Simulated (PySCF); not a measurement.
# Two-photon absorption: `C1CCC=C=C(Cl)CC1`, C$_{8}$H$_{11}$Cl

Cartesian coordinates in Å; atom numbers follow the order of the lines, from 1:
```xyz
20

Cl    1.2416    2.3403    1.9797
C     0.9544    1.9569    0.2998
C    -0.1827    2.2463   -0.2823
C    -1.3185    2.0400   -0.9044
C    -1.9879    0.6944   -0.7654
C    -1.1226   -0.3690   -0.0895
C     0.1652   -0.7676   -0.8492
C     1.5149   -0.4098   -0.2094
C     1.9567    1.0516   -0.3579
H    -1.7797    2.7950   -1.5524
H    -2.9413    0.8066   -0.2180
H    -2.2716    0.3571   -1.7796
H    -1.7514   -1.2633    0.0444
H    -0.8683   -0.0308    0.9289
H     0.1582   -1.8613   -0.9809
H     0.1345   -0.3543   -1.8734
H     2.2963   -1.0452   -0.6591
H     1.4929   -0.6683    0.8636
H     2.9542    1.1997    0.0829
H     2.0232    1.3116   -1.4259
```

Computed with TDDFT CAM-B3LYP/aug-cc-pVDZ excited states, vertical, gas phase in PySCF 2.14.0. Geometry: PBE0-D3(BJ)/def2-SVP.

Q: Give the one- and two-photon strengths of the lowest singlets.

A: δ for parallel linear polarisation; σ at the peak of a Lorentzian of half width 0.1 eV, single beam; Ω is circular over linear.
| state | E (eV) | f | photon λ (nm) | δ (au) | σ (GM) | Ω | main |
| --- | --- | --- | --- | --- | --- | --- | --- |
| S1 | 4.92 | 0.002 | 504 | 5.94 | 0.05 | 0.38 | HOMO→LUMO+3 0.39, HOMO→LUMO+2 0.23 |
| S2 | 5.64 | 0.004 | 439 | 3.04 | 0.04 | 1.28 | HOMO−1→LUMO+1 0.33, HOMO−1→LUMO+5 0.17 |
| S3 | 6.12 | 0.116 | 405 | 15.9 | 0.22 | 1.47 | HOMO→LUMO+1 0.21, HOMO→LUMO+5 0.18 |
| S4 | 6.34 | 0.086 | 391 | 210 | 3.09 | 0.54 | HOMO→LUMO 0.52, HOMO→LUMO+1 0.11 |
| S5 | 6.65 | 0.070 | 373 | 66.1 | 1.07 | 1.07 | HOMO−1→LUMO 0.38, HOMO−1→LUMO+2 0.17 |
| S6 | 6.76 | 0.027 | 367 | 80.3 | 1.34 | 0.84 | HOMO→LUMO+3 0.21, HOMO→LUMO+2 0.20 |

Among these, the strongest one-photon state is S3, the strongest two-photon state S4, with a dipole change of 5.3 D (relaxed, norm of the difference vector).

The PySCF run behind this (20 atoms in its input) took 2 min (wall time) on one thread of Arm Neoverse V2. The host was shared with other jobs.
